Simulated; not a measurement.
`[F][In]([Cl])[O][SiH3]` + HCl → `[F][In]([Cl])[Cl]` + `O[SiH3]` at 298.15 K and 1 bar (ligand exchange at the In–O bond).

Gas-phase electronic energies from the program, PBE0-D4/def2-TZVP geometries. CBS: MP2 limit from def2 TZ/QZ plus the TZ coupled-cluster correction, frozen cores. This one scheme is used for every species. Elements past krypton have def2 core potentials. For In outer-core shells are correlated without core-valence functions, which leaves a few kJ/mol of doubt a bond. One conformer a species, not always the lowest.

| species | CCSD(T)/CBS energy (Eh) | H − E (kJ/mol) | S (J/(mol·K)) |
| --- | --- | --- | --- |
| `[F][In]([Cl])[O][SiH3]` | -1115.57293 | 108.4 | 411.4 |
| HCl | -460.38127 | 26.6 | 186.8 |
| `[F][In]([Cl])[Cl]` | -1209.28900 | 27.9 | 339.6 |
| `O[SiH3]` | -366.69042 | 113.5 | 257.8 |

H − E and S are ideal-gas, rigid-rotor, harmonic terms from PBE0-D4/def2-TZVP, for one conformer and one mirror image of each species. 1 Eh = 2625.50 kJ/mol, R = 8.31446 J/(mol·K).

Problem. By hand: ΔE, ΔH, ΔS and ΔG.

Solution. ΔE = (-1209.28900) + (-366.69042) − (-1115.57293) − (-460.38127) = -0.02522 Eh = -66.2 kJ/mol. Δ(H − E) = 27.9 + 113.5 − 108.4 − 26.6 = 6.4, so ΔH = -59.8 kJ/mol. ΔS = 339.6 + 257.8 − 411.4 − 186.8 = -0.8 J/(mol·K). ΔG = -59.8 − 298.15 × (-0.8)/1000 = -59.6 kJ/mol.

Problem. By hand: the equilibrium constant, and the temperature at which ΔG would vanish if ΔH and ΔS stayed fixed.

Solution. log₁₀ K = −ΔG/(RT ln 10) = 10.4. ΔG = 0 at ΔH/ΔS = 74750 K, far beyond where these terms or the molecules hold.

The number of gas molecules stays the same, so ΔS is small and ΔH decides. A doubt of 5 kJ/mol in ΔE shifts log₁₀ K by 0.9 here. Other conformers and mirror images would add mixing entropy, several J/(mol·K) or more a flexible species. Modes under 60 cm⁻¹, often nearly free rotors, make the harmonic entropy too high. These are equilibria of isolated gas molecules and say nothing of rates. Largest T1 diagnostic: 0.015 (customary marks: 0.02 for closed shells, 0.045 for open ones).

Wall-clock times of runs on species here (2 to 8 atoms): PBE0-D4/def2-TZVP relaxation (4 runs), 0.65 to 54 s each; PBE0-D4/def2-TZVP vibrational analysis (4 runs), 1.5 s to 2.3 min each. They ran on 2 to 4 threads (processor not recorded). The program was a development build.
